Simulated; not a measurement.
Values are calculated unless marked as measured or tabulated.
Charge is removed step by step from the 6d down level of Mt, starting from [Rn] 5f14 6d(up 5, down 2) 7s2. Code: a radial shooting solver on a logarithmic mesh with Libxc functionals. Model: scalar-relativistic Kohn-Sham, PBE, spin-polarised, spherical densities, finite nucleus; Fermi nuclear charge, rms radius 6.02 fm (estimated from 0.836 A^(1/3) + 0.57 fm).

removed (e)	E - E(0) (eV)	eigenvalue (eV)	E minus straight line (eV)
0	0.000	-4.981	0.000
0.1	0.539	-5.806	-0.391
0.2	1.162	-6.647	-0.699
0.3	1.870	-7.502	-0.922
0.4	2.663	-8.370	-1.060
0.5	3.544	-9.253	-1.109
0.6	4.514	-10.148	-1.070
0.7	5.574	-11.055	-0.941
0.8	6.726	-11.975	-0.720
0.9	7.969	-12.906	-0.407
1	9.307	-13.849	0.000

Removing the whole electron costs 9.307 eV by Delta-SCF, against 4.981 eV from minus the eigenvalue at the starting occupation. Slater's transition state (half an electron removed) gives 9.253 eV. Integrating minus the eigenvalue over the occupation (Janak's theorem) gives 9.307 eV. In this scalar-relativistic scheme the density is built from large components alone, so the theorem holds only approximately. The mean slope of the eigenvalue, de/dn, is 8.87 eV per electron.

Run times: 11 timed runs behind this took 0.36 to 0.44 s of wall time each (median 0.4 s), on one thread (processor not recorded).
